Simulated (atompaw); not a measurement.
## Plane-wave convergence, PAW (atompaw) potential for Zr

* Element: Zr (Z = 40)
* Generator: atompaw 4.2.0.5
* Type: PAW
* Functional: PBE
* Relativity: scalar-relativistic
* Frozen core: [Kr]
* Valence charge: 4
* Reference configuration: 4d2 5s1.5 5p0 (charge +0.5)
* Partial waves: 5s (bound): rc 3.00 bohr; 5s channel at 0.05 Ry: rc 3.00 bohr; 5p (bound, empty): rc 3.00 bohr; 5p channel at 1.85 Ry: rc 3.00 bohr; 4d (bound): rc 2.95 bohr; 4d channel at 3 Ry: rc 3.00 bohr; 4f channel at 0.1 Ry: rc 3.00 bohr; 4f channel at 0.9 Ry: rc 3.00 bohr
* Local potential: bessel scheme, radius 3.00 bohr
* Core correction: smooth core density matched at 2.85 bohr
* Augmentation charge: sinc compensation charge, radius 2.55 bohr; PAW radius 3.00 bohr; waves and projectors: custom rrkj vanderbiltortho

The pseudo-atom Hamiltonian at the reference potential is diagonalised in spherical Bessel functions j_l(qr) that vanish at 20 bohr, with q² up to the cutoff. All-electron valence levels (Ry): 5s -0.5227, 5p -0.2773, 4d -0.4896.

**Question.** How do the lowest levels (Ry) of each channel move with the cutoff, and are there ghosts?

**Answer.**

| cutoff (Ry) | s #1 | s #2 | p #1 | d #1 | d #2 | f #1 | f #2 | Σ f·Δε (mRy) |
| --- | --- | --- | --- | --- | --- | --- | --- | --- |
| 8 | -0.5227 | -0.1015 | -0.2773 | -0.4742 | -0.0490 | 0.0210 | 0.1180 | 31.0 |
| 10 | -0.5227 | -0.1015 | -0.2773 | -0.4878 | -0.0490 | 0.0210 | 0.1179 | 3.6 |
| 12 | -0.5227 | -0.1015 | -0.2773 | -0.4894 | -0.0490 | 0.0210 | 0.1179 | 0.6 |
| 15 | -0.5227 | -0.1015 | -0.2773 | -0.4894 | -0.0490 | 0.0210 | 0.1179 | 0.5 |
| 18 | -0.5227 | -0.1015 | -0.2773 | -0.4895 | -0.0490 | 0.0210 | 0.1179 | 0.2 |
| 400 | -0.5227 | -0.1015 | -0.2773 | -0.4896 | -0.0490 | 0.0210 | 0.1179 | 0.0 |

Result: no extra level below or beside the all-electron valence levels (s, p, d, f tested); 10 mRy is reached at 10 Ry and 1 mRy at 12 Ry.

The atompaw run behind this took 13 s (wall time) on one thread (processor not recorded).
